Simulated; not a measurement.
`CN1C=CC(=C/C=C/c2scc[s+]2)C=C1`. The state is a triplet with charge 1. Geometry PBE-D4/def2-SVP, that of the charge +1 singlet; atoms count from 1.

Cartesian coordinates in Å:
```
C 2.126 1.923 4.421
N 1.801 1.408 3.086
C 0.498 1.153 2.741
C 0.163 0.622 1.515
C 1.169 0.310 0.541
C 0.908 -0.230 -0.751
C -0.343 -0.544 -1.272
C -0.549 -1.065 -2.564
C -1.793 -1.391 -3.111
S -3.325 -1.224 -2.275
C -4.315 -1.806 -3.587
C -3.674 -2.173 -4.726
S -1.940 -2.014 -4.737
C 2.515 0.587 0.950
C 2.796 1.119 2.189
H 2.243 1.088 5.143
H 3.069 2.497 4.377
H 1.319 2.593 4.769
H -0.258 1.400 3.499
H -0.901 0.452 1.307
H 1.788 -0.408 -1.392
H -1.237 -0.377 -0.644
H 0.332 -1.231 -3.205
H -5.402 -1.849 -3.427
H -4.162 -2.559 -5.632
H 3.351 0.381 0.267
H 3.822 1.339 2.516
```

At PBE0-D4/def2-TZVP a singlet of charge 1 lies 1.35 eV below the triplet at the same geometry.

Problem. Estimate the Mulliken populations from the PBE0/def2-TZVP orbitals of the program.

Solution. 
```
atom  charge (e)  spin (α − β)
  C1       -0.33         -0.02
  N2        0.09          0.20
  C3       -0.08          0.01
  C4       -0.18          0.12
  C5        0.19          0.12
  C6       -0.19          0.30
  C7       -0.06          0.18
  C8       -0.20          0.24
  C9        0.10          0.23
 S10        0.12          0.21
 C11       -0.15          0.06
 C12       -0.15          0.02
 S13        0.15          0.22
 C14       -0.17          0.07
 C15       -0.10          0.07
 H16        0.18          0.02
 H17        0.17          0.00
 H18        0.17          0.00
 H19        0.17          0.00
 H20        0.14         -0.01
 H21        0.13         -0.02
 H22        0.12         -0.01
 H23        0.16         -0.01
 H24        0.20          0.00
 H25        0.20          0.00
 H26        0.16          0.00
 H27        0.18         -0.01
```
Mulliken values depend strongly on the basis.

Problem. Where does the spin sit?

Solution. Summed by element: C 1.40, N 0.20, S 0.43, H -0.04, of 2 unpaired in all. Largest on single atoms: C6 0.30, C8 0.24, C9 0.23.

Problem. And the Mayer bond orders between heavy atoms (over 0.3)?

Solution. C1–N2 0.90 (1.47 Å); N2–C3 1.20 (1.37 Å); N2–C15 1.19 (1.37 Å); C3–C4 1.65 (1.38 Å); C4–C5 1.20 (1.43 Å); C5–C6 1.26 (1.42 Å); C5–C14 1.20 (1.43 Å); C6–C7 1.34 (1.39 Å); C7–C8 1.37 (1.41 Å); C8–C9 1.30 (1.40 Å); C9–S10 1.18 (1.75 Å); C9–S13 1.19 (1.75 Å); S10–C11 1.20 (1.74 Å); C11–C12 1.76 (1.36 Å); C12–S13 1.22 (1.74 Å); C14–C15 1.62 (1.38 Å).
